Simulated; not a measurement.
A set of 12 reactions (ligand exchange), with CCSD(T)/CBS values in kJ/mol:

```json
{"reaction": "`O[SiH](O)[SiH2][SiH3]` + `O[SiH](F)S` → `O[SiH](O)S[SiH](O)F` + `[SiH3][SiH3]`", "ΔE": "-86.5"}
{"reaction": "`C=[CH][SnH2][CH]=C` + HCl → `C=[CH][SnH2][Cl]` + `C=C`", "ΔE": "-112.3"}
{"reaction": "`[SH][GeH2][CH](Cl)Cl` + CH₃OH → `C[O][GeH2][SH]` + `ClCCl`", "ΔE": "-49.6"}
{"reaction": "`BC(O)[SiH3]` + `O[SiH](Cl)Cl` → `[SiH3]O[SiH](Cl)Cl` + `BCO`", "ΔE": "-106.0"}
{"reaction": "`F[SiH](Cl)Cl` + H–F → `F[SiH](F)Cl` + HCl", "ΔE": "-49.7"}
{"reaction": "`CC[O][GeH]([CH3])[F]` + HBr → `[CH3][GeH]([F])[Br]` + `CCO`", "ΔE": "-37.9"}
{"reaction": "`CCB(S)S` + CH₃OH → `COB(S)S` + `CC`", "ΔE": "-116.0"}
{"reaction": "`O[SiH](O)S[SiH](O)F` + `O[SiH](F)F` → `O[SiH](O)O[SiH](F)F` + `O[SiH](F)S`", "ΔE": "-56.8"}
{"reaction": "`CCB(S)S` + HCl → `SB(S)Cl` + `CC`", "ΔE": "-74.1"}
{"reaction": "`[OH][Al]([Cl])[O][SiH3]` + HCl → `[SiH3][O][Al]([Cl])[Cl]` + H₂O", "ΔE": "-26.2"}
{"reaction": "`[F][Al]([SH])[Cl]` + H–F → `[F][Al]([F])[SH]` + HCl", "ΔE": "-19.0"}
{"reaction": "`BC(=C)NCF` + `C=C=CN` → `BNC=C=C` + `C=CNCF`", "ΔE": "-126.2"}
```

Calculated with an electronic-structure code (gas phase, PBE0-D4/def2-TZVP geometries, no zero-point term in ΔE). CBS: MP2 limit from def2 TZ/QZ plus the TZ coupled-cluster correction, frozen cores. This one scheme is used for every species. DFT in def2-TZVPP. B3LYP here is the variant with VWN-RPA as its local correlation; programs differ in this. Elements past krypton have def2 core potentials. For Br, Ge, Sn outer-core shells are correlated without core-valence functions, which leaves a few kJ/mol of doubt a bond. Scalar relativity is left out up to krypton. Each species was taken in one conformer, which may not be the lowest. Close contacts that the SMILES don't draw, and that count in the energies: O···B 1.68 Å in `BCO`.

(1) Give the mean, mean absolute and largest difference (level minus CCSD(T)/CBS, kJ/mol) for: PBE-D4, r2SCAN-D4, PBE0-D4, B3LYP-D4, ωB97X-V, r2SCAN, PBE0, B3LYP, MP2/def2-TZVPP, CCSD/def2-TZVPP, CCSD(T)/def2-TZVPP, MP2/def2-QZVPP, HF/CBS(def2), CCSD/CBS(def2). (Best estimate.)

The largest T1 diagnostic in the set is 0.014, for `BNC=C=C` (customary mark 0.02).

CCSD(T)/CBS is a level of theory with its own doubt, and the functionals carry their triple-zeta basis error, so these figures describe this set and don't rank the functionals.

## Answers

(1) The calculation gave: 
| level | mean | mean absolute | largest |
| --- | --- | --- | --- |
| PBE-D4 | 4.1 | 6.4 | 20.4 |
| r2SCAN-D4 | -1.8 | 4.4 | -7.6 |
| PBE0-D4 | 2.0 | 5.3 | 13.0 |
| B3LYP-D4 | -2.2 | 3.8 | -7.2 |
| ωB97X-V | -1.6 | 2.7 | -7.9 |
| r2SCAN | -2.3 | 4.8 | -8.9 |
| PBE0 | 0.3 | 5.7 | 13.6 |
| B3LYP | -5.2 | 8.4 | -14.9 |
| MP2/def2-TZVPP | -0.7 | 3.2 | -8.0 |
| CCSD/def2-TZVPP | -1.9 | 4.5 | -9.1 |
| CCSD(T)/def2-TZVPP | -0.3 | 3.4 | 6.9 |
| MP2/def2-QZVPP | -0.8 | 2.7 | -8.3 |
| HF/CBS(def2) | -13.4 | 13.6 | -34.1 |
| CCSD/CBS(def2) | -1.6 | 1.9 | -6.3 |

Wall-clock times of runs on species here (2 to 15 atoms): PBE-D4/def2-TZVPP single point (38 runs), 0.2 to 6.5 s each on 2 to 4 threads, plus one NVIDIA H100 GPU for 3 of the runs; B3LYP-D4/def2-TZVPP single point (38 runs), 0.25 to 9 s each on 2 to 4 threads, plus one NVIDIA H100 GPU for 3 of the runs; wB97X-V/def2-TZVPP single point (38 runs), 0.4 to 14 s each on 2 to 4 threads, plus one NVIDIA H100 GPU for 3 of the runs; MP2/def2-QZVPP single point (27 runs), 3.1 to 40 s each on 2 to 4 threads, plus one NVIDIA H100 GPU for 3 of the runs; CCSD(T)/def2-TZVPP single point (38 runs), 0.25 s to 9.9 min each on 2 to 4 threads, plus one NVIDIA H100 GPU for 7 of the runs; PBE0-D4/def2-TZVP vibrational analysis (29 runs), 0.8 s to 3.8 min each on 2 to 4 threads, plus one NVIDIA H100 GPU for 2 of the runs. They ran on various AMD EPYC, Arm Neoverse and Intel Xeon processors (where recorded). Some hosts and some GPUs were shared, so the times are rough. The program was a development build.
